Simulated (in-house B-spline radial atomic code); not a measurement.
Orbital energies and mean radii along the 19-electron series, configuration [Ar] 3d1. The effective charge is n√(-2ε), a non-relativistic measure. Computed with a B-spline radial code for spherical atoms: Dirac-Hartree-Fock, average of the configuration, finite nuclei.

```json
{"ion": "U73+", "Z": "92", "energy of 3d5/2 (Eh)": "-330.76", "mean radius of 3d5/2 (bohr)": "0.12848", "energy of 3p3/2 (Eh)": "-351.44", "mean radius of 3p3/2 (bohr)": "0.14562", "effective charge of 3d5/2": "77.16"}
{"ion": "Np74+", "Z": "93", "energy of 3d5/2 (Eh)": "-339.45", "mean radius of 3d5/2 (bohr)": "0.12686", "energy of 3p3/2 (Eh)": "-360.73", "mean radius of 3p3/2 (bohr)": "0.14373", "effective charge of 3d5/2": "78.168"}
{"ion": "Pu75+", "Z": "94", "energy of 3d5/2 (Eh)": "?", "mean radius of 3d5/2 (bohr)": "?", "energy of 3p3/2 (Eh)": "?", "mean radius of 3p3/2 (bohr)": "?", "effective charge of 3d5/2": "?"}
{"ion": "Am76+", "Z": "95", "energy of 3d5/2 (Eh)": "?", "mean radius of 3d5/2 (bohr)": "?", "energy of 3p3/2 (Eh)": "?", "mean radius of 3p3/2 (bohr)": "?", "effective charge of 3d5/2": "?"}
{"ion": "Cm77+", "Z": "96", "energy of 3d5/2 (Eh)": "?", "mean radius of 3d5/2 (bohr)": "?", "energy of 3p3/2 (Eh)": "?", "mean radius of 3p3/2 (bohr)": "?", "effective charge of 3d5/2": "?"}
{"ion": "Bk78+", "Z": "97", "energy of 3d5/2 (Eh)": "-375.39", "mean radius of 3d5/2 (bohr)": "0.12078", "energy of 3p3/2 (Eh)": "-399.2", "mean radius of 3p3/2 (bohr)": "0.13658", "effective charge of 3d5/2": "82.201"}
{"ion": "Cf79+", "Z": "98", "energy of 3d5/2 (Eh)": "-384.65", "mean radius of 3d5/2 (bohr)": "0.11935", "energy of 3p3/2 (Eh)": "-409.15", "mean radius of 3p3/2 (bohr)": "0.13489", "effective charge of 3d5/2": "83.209"}
{"ion": "Es80+", "Z": "99", "energy of 3d5/2 (Eh)": "-394.04", "mean radius of 3d5/2 (bohr)": "0.11795", "energy of 3p3/2 (Eh)": "-419.23", "mean radius of 3p3/2 (bohr)": "0.13324", "effective charge of 3d5/2": "84.218"}
{"ion": "Fm81+", "Z": "100", "energy of 3d5/2 (Eh)": "-403.53", "mean radius of 3d5/2 (bohr)": "0.11658", "energy of 3p3/2 (Eh)": "-429.45", "mean radius of 3p3/2 (bohr)": "0.13162", "effective charge of 3d5/2": "85.227"}
{"ion": "Md82+", "Z": "101", "energy of 3d5/2 (Eh)": "-413.15", "mean radius of 3d5/2 (bohr)": "0.11524", "energy of 3p3/2 (Eh)": "-439.8", "mean radius of 3p3/2 (bohr)": "0.13004", "effective charge of 3d5/2": "86.236"}
{"ion": "No83+", "Z": "102", "energy of 3d5/2 (Eh)": "-422.87", "mean radius of 3d5/2 (bohr)": "0.11393", "energy of 3p3/2 (Eh)": "-450.29", "mean radius of 3p3/2 (bohr)": "0.12848", "effective charge of 3d5/2": "87.245"}
{"ion": "Lr84+", "Z": "103", "energy of 3d5/2 (Eh)": "-432.71", "mean radius of 3d5/2 (bohr)": "0.11265", "energy of 3p3/2 (Eh)": "-460.91", "mean radius of 3p3/2 (bohr)": "0.12696", "effective charge of 3d5/2": "88.254"}
{"ion": "Rf85+", "Z": "104", "energy of 3d5/2 (Eh)": "-442.67", "mean radius of 3d5/2 (bohr)": "0.1114", "energy of 3p3/2 (Eh)": "-471.66", "mean radius of 3p3/2 (bohr)": "0.12547", "effective charge of 3d5/2": "89.264"}
```

(1) Fill in the row of Pu75+.

(2) Fill in the row of Am76+.

(3) Fill in the row of Cm77+.

(4) How does the screening of 3d5/2 change?

## Answers

(1) energy of 3d5/2 (Eh): -348.27; mean radius of 3d5/2 (bohr): 0.12529; energy of 3p3/2 (Eh): -370.15; mean radius of 3p3/2 (bohr): 0.14188; effective charge of 3d5/2: 79.176.

(2) energy of 3d5/2 (Eh): -357.19; mean radius of 3d5/2 (bohr): 0.12375; energy of 3p3/2 (Eh): -379.7; mean radius of 3p3/2 (bohr): 0.14008; effective charge of 3d5/2: 80.184.

(3) energy of 3d5/2 (Eh): -366.23; mean radius of 3d5/2 (bohr): 0.12225; energy of 3p3/2 (Eh): -389.38; mean radius of 3p3/2 (bohr): 0.13831; effective charge of 3d5/2: 81.192.

(4) Z less the effective charge goes from 14.84 at Z = 92 to 14.74 at Z = 104; as the effective charge is taken from the energy by the non-relativistic formula, relativistic binding enters this too.

Run times: 13 timed runs behind this took 0.35 to 0.84 s of wall time each (median 0.5 s), on one thread (processor not recorded).
